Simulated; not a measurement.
**Redistribution: C4H8F2 + C2H2F4O → C4H9F + C2HF5O**

Species: C4H8F2 `CCC(F)CF`, singlet; C2H2F4O `FCOC(F)(F)F`, singlet; C4H9F (1-fluorobutane) `CCCCF`, singlet; C2HF5O ((difluoromethoxy)(trifluoro)methane) `FC(F)OC(F)(F)F`, singlet. The partners trade F for H; both sit on C, so the bond types are kept.

Shapes, held fixed at every level: PBE0-D4/def2-TZVP. Flexible molecules stand in one conformer, not always the lowest. Programs: an electronic-structure code. Electronic energies: no zero-point or thermal term.

```json
{"level": "HF/def2-TZVPP", "kind": "Hartree–Fock", "ΔE (kJ/mol)": "-27.4", "less CCSD(T)/CBS estimate": "-3.0"}
{"level": "r2SCAN-D4/def2-TZVPP", "kind": "meta-GGA", "ΔE (kJ/mol)": "-29.7", "less CCSD(T)/CBS estimate": "-5.3"}
{"level": "B3LYP-D4/def2-TZVPP", "kind": "global hybrid", "ΔE (kJ/mol)": "-23.1", "less CCSD(T)/CBS estimate": "+1.3"}
{"level": "wB97X-V/def2-TZVPP", "kind": "range-separated hybrid", "ΔE (kJ/mol)": "-25.8", "less CCSD(T)/CBS estimate": "-1.4"}
{"level": "B2PLYP/def2-TZVPP", "kind": "double hybrid", "ΔE (kJ/mol)": "-24.8", "less CCSD(T)/CBS estimate": "-0.4"}
{"level": "MP2/def2-TZVPP", "kind": "perturbation theory", "ΔE (kJ/mol)": "-29.8", "less CCSD(T)/CBS estimate": "-5.4"}
{"level": "CCSD(T)/CBS estimate", "kind": "coupled cluster or CI", "ΔE (kJ/mol)": "-24.4", "less CCSD(T)/CBS estimate": "0.0"}
```

The highest level, CCSD(T)/CBS estimate, gives ΔE = -24.4 kJ/mol; the levels span -29.8 to -23.1. The column of differences is taken from that level and isn't an error. No measured value is set beside it here. The CBS estimate extrapolates MP2 from def2-TZVPP and def2-QZVPP and adds CCSD(T) − MP2 in the triple-zeta set, cores frozen.

Cost: 23 of the runs behind this (inputs of 9 to 14 atoms) needed 2.8 s to 5.5 min of wall time each (median 9 s), on 2 to 4 threads of various AMD EPYC, Arm Neoverse and Intel Xeon processors, plus one NVIDIA H100 GPU for one of the runs. The hosts and some GPUs were shared, and the program was a development build.
